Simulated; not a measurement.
All-electron atom: Ac II in [Rn] 6d2 (not the ground configuration). Method: Dirac Kohn-Sham, PBEsol, spin-unpolarised, spherical densities, finite nucleus; open shells are shared between the two j in proportion to 2j + 1; Fermi nuclear charge, rms radius 5.6697 fm; computed with a radial shooting solver on a logarithmic mesh with Libxc functionals.

X-ray form factor f0, the Fourier transform of the density (f0(0) = 88):

| sin(theta)/lambda (1/angstrom) | f0 (electrons) |
|---|---|
| 0.05 | 86.621 |
| 0.1 | 83.166 |
| 0.15 | 78.826 |
| 0.2 | 74.374 |
| 0.25 | 70.156 |
| 0.3 | 66.283 |
| 0.4 | 59.511 |
| 0.5 | 53.696 |
| 0.6 | 48.579 |
| 0.8 | 40.210 |
| 1 | 33.896 |
| 1.25 | 27.795 |
| 1.5 | 23.018 |
| 2 | 16.899 |

Time and hardware: the run behind this took 0.2 s on one thread (processor not recorded).
